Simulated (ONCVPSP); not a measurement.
**Pseudopotential generation for polonium: ONCV, PW91, scalar-relativistic.**

* Element: Po (Z = 84)
* Generator: ONCVPSP 4.0.1
* Type: optimised norm-conserving Vanderbilt (ONCV)
* Functional: PW91
* Relativity: scalar-relativistic
* Frozen core: [Kr] 4d10 4f14
* Valence charge: 24
* Reference configuration: 5s2 5p6 5d10 6s1.5 6p4.5
* Partial waves: 5s+6s: rc 1.92 bohr, ncon 4, nbas 8, qcut 7.5 1/bohr, 2 projectors; 5p+6p: rc 1.66 bohr, ncon 5, nbas 8, qcut 9.9 1/bohr, 2 projectors; 5d: rc 2.34 bohr, ncon 3, nbas 8, qcut 9.6 1/bohr, 2 projectors, debl 1 Ha
* Local potential: polynomial inside 1.04 bohr (lpopt 5, dvloc0 0 Ha)
* Core correction: polynomial model core, fcfact 0.6

In the d channel the program set the typed energies aside and used -1.252, 0.250 Ha.

Poles of the logarithmic derivatives, all-electron (AE) and pseudo (PS). s: poles at -6.3, 1.4 (AE) and -6.3, 1.3, 2.9 (PS) Ha. p: poles at -3.7 (AE) and -3.7 (PS) Ha. d: poles at -1.2, 2.8 (AE) and -1.2, 2.8 (PS) Ha. Test radii: s 1.95, p 1.69, d 2.38 bohr.

- Cutoffs needed: 30 Ha and 38 Ha (the cutoffs (Ha) at which the residual kinetic energy of the hardest occupied pseudo-wave falls to 1 and 0.1 mHa per electron)
- Ghost test: no bound ghost flagged; no localised positive-energy state flagged
- Largest excitation error: -47 meV (all-electron minus pseudo) for 5s2 5p6 5d10 6s2 6p0, out of 4 test configurations
- rms error of d²Exc/dni dnj: 8.68 mHa without and 2.44 mHa with the model core

The ONCVPSP run behind this took 4.5 s on one thread (processor not recorded).
